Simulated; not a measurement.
Minus the highest occupied eigenvalue as an estimate of the ionisation energy, Sn to Sn19+. The LB94 potential has the -1/r tail that LDA and GGA lack but no energy functional. Calculated with a radial shooting solver on a logarithmic mesh with Libxc functionals: scalar-relativistic Kohn-Sham, LB94 model potential, spin-polarised, spherical densities, finite nucleus; open shells are filled with parallel spins first (spin-orbit coupling, left out, can overturn this in heavy ions); Fermi nuclear charge, rms radius 4.6519 fm.

species      configuration     HOMO  -e(HOMO) (eV)  <r> (bohr)  IE, NIST (eV)    kind
Sn       [Kr] 4d10 5s2 5p2    5p up          7.615        3.07          7.344    exp.
Sn+      [Kr] 4d10 5s2 5p1    5p up         15.142        2.77         14.633    exp.
Sn2+         [Kr] 4d10 5s2       5s         32.935        2.14         30.506    exp.
Sn3+         [Kr] 4d10 5s1    5s up         43.897        2.06          40.74    exp.
Sn4+             [Kr] 4d10       4d         77.420        1.07          77.03    exp.
Sn5+              [Kr] 4d9  4d down         96.479        1.04             94  theory
Sn6+              [Kr] 4d8  4d down         116.53        1.01            113  theory
Sn7+              [Kr] 4d7  4d down         137.51       0.984            135  theory
Sn8+              [Kr] 4d6  4d down         159.41       0.960            156  theory
Sn9+              [Kr] 4d5    4d up         184.87       0.940            184  theory
Sn10+             [Kr] 4d4    4d up         208.42       0.919            208  theory
Sn11+             [Kr] 4d3    4d up         232.73       0.900            232  theory
Sn12+             [Kr] 4d2    4d up         257.79       0.881            258  theory
Sn13+             [Kr] 4d1    4d up         283.60       0.863            282  theory
Sn14+                 [Kr]       4p         383.53       0.792            379  theory
Sn15+    [Ar] 3d10 4s2 4p5  4p down         412.16       0.781            407  theory
Sn16+    [Ar] 3d10 4s2 4p4  4p down         441.43       0.769            437  theory
Sn17+    [Ar] 3d10 4s2 4p3    4p up         473.68       0.763            466  theory
Sn18+    [Ar] 3d10 4s2 4p2    4p up         503.91       0.753            506  theory
Sn19+    [Ar] 3d10 4s2 4p1    4p up         534.72       0.743            537  theory

Reference values: NIST Atomic Spectra Database (exp. = measured, semi-emp. = semi-empirical, theory = theoretical value adopted there). Open shells are spherical and high-spin; term and fine-structure splittings are not resolved. Spin-orbit splitting is averaged out at the scalar-relativistic level.

Cost: 20 timed runs behind this took 0.16 to 3.6 s of wall time each (median 0.19 s), on one thread (processor not recorded).
